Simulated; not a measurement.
Po47+, configuration [Kr] 4d1.

Calculated with a radial shooting solver on a logarithmic mesh with Libxc functionals: Dirac Kohn-Sham, BLYP, spin-unpolarised, spherical densities, finite nucleus; open shells fill j = l - 1/2 first; Fermi nuclear charge, rms radius 5.5628 fm.

Energy parts (eV):
total: -563401.73
kinetic: 668358.92
electron-nucleus: -1337633.08
Hartree: 114393.45
exchange-correlation: -8521.02

Orbitals (lengths in bohr, moments of r in powers of bohr):
| orbital | occ. | eigenvalue (eV) | <1/r> | small-component weight |
|---|---|---|---|---|
| 1s1/2 | 2 | -95414.04 | 105.1 | 1.03e-01 |
| 2s1/2 | 2 | -19148.02 | 26.14 | 2.40e-02 |
| 2p1/2 | 2 | -18510.14 | 26.09 | 2.41e-02 |
| 2p3/2 | 4 | -16050.84 | 20.54 | 2.10e-02 |
| 3s1/2 | 2 | -6356.134 | 9.708 | 8.31e-03 |
| 3p1/2 | 2 | -6072.878 | 9.619 | 8.25e-03 |
| 3p3/2 | 4 | -5503.321 | 8.169 | 7.40e-03 |
| 3d3/2 | 4 | -5048.827 | 8.052 | 7.25e-03 |
| 3d5/2 | 6 | -4927.355 | 7.735 | 7.02e-03 |
| 4s1/2 | 2 | -2954.917 | 4.618 | 3.60e-03 |
| 4p1/2 | 2 | -2830.460 | 4.544 | 3.53e-03 |
| 4p3/2 | 4 | -2645.327 | 4.048 | 3.26e-03 |
| 4d3/2 | 1 | -2450.374 | 3.931 | 3.11e-03 |
| 4d5/2 | 0 | -2411.096 | 3.823 | 3.05e-03 |

The highest occupied level is 4d3/2 at -2450.4 eV. The electron density at the nucleus is 3.222e+06 e/bohr^3. For comparison, the ionisation energy in NIST's Atomic Spectra Database is 2480 eV (theoretical). In exact Kohn-Sham theory the highest level is minus the ionisation energy; the functional's error, spin-orbit coupling or QED terms that a run lacks, the filling of open shells and the uncertainty of a tabulated value can all part the two.

Beside tabulated values, note that spin-unpolarised runs miss the spin-polarisation part of the exchange energy of open shells.

The run behind this took 0.09 s of wall time on one thread (processor not recorded).
